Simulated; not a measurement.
`[F][GeH2][CH2]Cl` and `C[CH](Cl)[GeH2][F]` differ in one atom or group.

PBE0-D4/def2-TZVP geometries, multiplicity 1. Each molecule was computed in one conformer, which needn't be the lowest.

Scalar relativity is left out up to krypton.

```csv
property,`[F][GeH2][CH2]Cl`
HOMO energy (B3LYP/def2-TZVPP) / eV,-7.99
HOMO–LUMO gap (ωB97M-V/def2-TZVPP) / eV,12.25
HOMO energy (PBE0/def2-TZVPP) / eV,-8.23
HOMO energy (ωB97M-V/def2-TZVPP) / eV,-10.45
HOMO–LUMO gap (B3LYP/def2-TZVPP) / eV,7.65
LUMO energy (PBE0/def2-TZVPP) / eV,-0.07
```

(1) Give the same properties after the change, and the shifts. (Estimate.)

## Answers

(1) The calculation gave: 
```json
{"property": "HOMO energy (B3LYP/def2-TZVPP) / eV", "`C[CH](Cl)[GeH2][F]`": "-7.96", "shift": "0.03"}
{"property": "HOMO–LUMO gap (ωB97M-V/def2-TZVPP) / eV", "`C[CH](Cl)[GeH2][F]`": "12.29", "shift": "0.04"}
{"property": "HOMO energy (PBE0/def2-TZVPP) / eV", "`C[CH](Cl)[GeH2][F]`": "-8.17", "shift": "0.06"}
{"property": "HOMO energy (ωB97M-V/def2-TZVPP) / eV", "`C[CH](Cl)[GeH2][F]`": "-10.39", "shift": "0.06"}
{"property": "HOMO–LUMO gap (B3LYP/def2-TZVPP) / eV", "`C[CH](Cl)[GeH2][F]`": "7.67", "shift": "0.02"}
{"property": "LUMO energy (PBE0/def2-TZVPP) / eV", "`C[CH](Cl)[GeH2][F]`": "-0.03", "shift": "0.04"}
```

B3LYP here is the variant with VWN-RPA as its local correlation; programs differ in this.

Positive LUMOs are unbound, so they and the gaps depend on the basis.

Wall-clock times of runs on species here (8 to 11 atoms): PBE0-D4/def2-TZVPP single point (2 runs), 2.7 to 6.5 s each on 2 to 4 threads; wB97M-V/def2-TZVPP single point (2 runs), 9 to 21 s each on 2 to 4 threads; PBE0-D4/def2-TZVP relaxation (2 runs), 14 to 20 s each on 2 to 4 threads, plus one NVIDIA H100 GPU for one of the runs. They ran on AMD EPYC 7R13 or Arm Neoverse V1. The hosts and some GPUs were shared, and the program was a development build.
